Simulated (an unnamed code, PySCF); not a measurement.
Species: B₂H₆ (charge 0, singlet). SMILES: B.B
Coordinates optimised at B3LYP-D3(BJ)/def2-TZVP (unnamed code):
```
B
H 1 1.1863
H 1 1.1863 2 121.75
H 1 1.3121 2 109.03 3 128.25
B 4 1.3121 1 84.12 2 112.47
H 5 1.1863 4 109.03 1 112.47
H 5 1.1863 6 121.75 4 -128.25
H 5 1.3121 6 109.03 4 103.51
```
Charge 0, spin multiplicity 1.

Property: atomisation energy (electronic, to ground-state atoms), in kJ/mol. Valence correlation only, unless marked. UHF or UKS for open shells. No spin-orbit coupling. No relativistic terms. The coupled-cluster limit lacks core correlation, which all-electron functionals hold. CBS marks a two-point X^-3 extrapolation of the correlation energy; Hartree-Fock from the larger set. The bracket is a focal-point correction in the basis named.

```tsv
level	program	atomisation energy (kJ/mol)	minus last row
HF/cc-pVTZ	unnamed code	2026.9	-506.6
HF/aug-cc-pVQZ	unnamed code	2030.7	-502.8
revPBE-D4/def2-TZVPD	unnamed code + dftd4	2509.1	-24.4
PBE0-D3(BJ)/def2-TZVP	unnamed code + dftd3	2546.9	13.4
BHLYP-D3(BJ)/def2-TZVPD	unnamed code + dftd3	2536.7	3.2
BHLYP/def2-TZVPD	unnamed code	2524.9	-8.6
TPSSh/def2-TZVPD	PySCF	2598.5	65.0
r2SCANh/def2-TZVPD	unnamed code	2559.3	25.8
HSE06-D3(BJ)/def2-TZVPD	unnamed code + dftd3	2546.3	12.8
HSE06-D4/def2-TZVPD	unnamed code + dftd4	2546.6	13.1
CAM-B3LYP-D4/def2-TZVPD	unnamed code + dftd4	2567.9	34.4
PBE-QIDH/def2-TZVPD	unnamed code	2523.7	-9.8
MP2/6-31G	unnamed code	2195.1	-338.4
MP2/cc-pVDZ	unnamed code	2368.8	-164.7
RI-MP2/aug-cc-pVTZ	unnamed code	2490.3	-43.2
RI-MP2/CBS(def2-TZVPP,def2-QZVPP)	unnamed code	2527.1	-6.4
SCS-MP2/aug-cc-pVDZ	unnamed code	2395.2	-138.3
SCS-MP2/def2-SVPD	unnamed code	2455.6	-77.9
SCS-MP2/cc-pVTZ	unnamed code	2498.6	-34.9
CCSD/def2-SVPD	unnamed code	2438.5	-95.0
RI-MP2/CBS(aug-cc-pVTZ,aug-cc-pVQZ)+[CCSD(T)-MP2]/aug-cc-pVTZ	unnamed code	2533.5	0.0
```
